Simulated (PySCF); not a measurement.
C6H6O, SMILES C=C=C1C=COC1.

The structure is a stationary point at B3LYP-D3(BJ)/def2-SVP. The structure was generated by enumeration, and PubChem lists no compound with its InChIKey, so it may never have been made. The values are those of a single conformer.

Two levels are set side by side: TDA-PBE/def2-SVPD (PySCF) and TDA-PBE0/def2-SVPD (PySCF). Vertical, same geometry. The lowest singlet is HOMO→LUMO+1 100 % with PBE and HOMO→LUMO+1 97 % with the other functional; states are paired by order. Differences are taken from unrounded values.

```json
[
 {"quantity": "lowest singlet excitation (eV)", "TDA-PBE0": "4.45", "TDA-PBE": "4.02", "TDA-PBE minus TDA-PBE0": "-0.43"},
 {"quantity": "lowest triplet excitation (TDA) (eV)", "TDA-PBE0": "2.92", "TDA-PBE": "2.89", "TDA-PBE minus TDA-PBE0": "-0.04"},
 {"quantity": "first bright state (f over 0.05) (eV)", "TDA-PBE0": "5.26", "TDA-PBE": "4.92", "TDA-PBE minus TDA-PBE0": "-0.34"},
 {"quantity": "its oscillator strength", "TDA-PBE0": "0.57", "TDA-PBE": "0.46", "TDA-PBE minus TDA-PBE0": "-0.11"}
]
```

A lower first singlet is the usual sign of a functional without exact exchange. Differences between two approximate levels are no errors against the true value.

Rough cost on one machine, each run with all the roots and properties that it gave: TDA-PBE0 against TDA-PBE about 2 times.
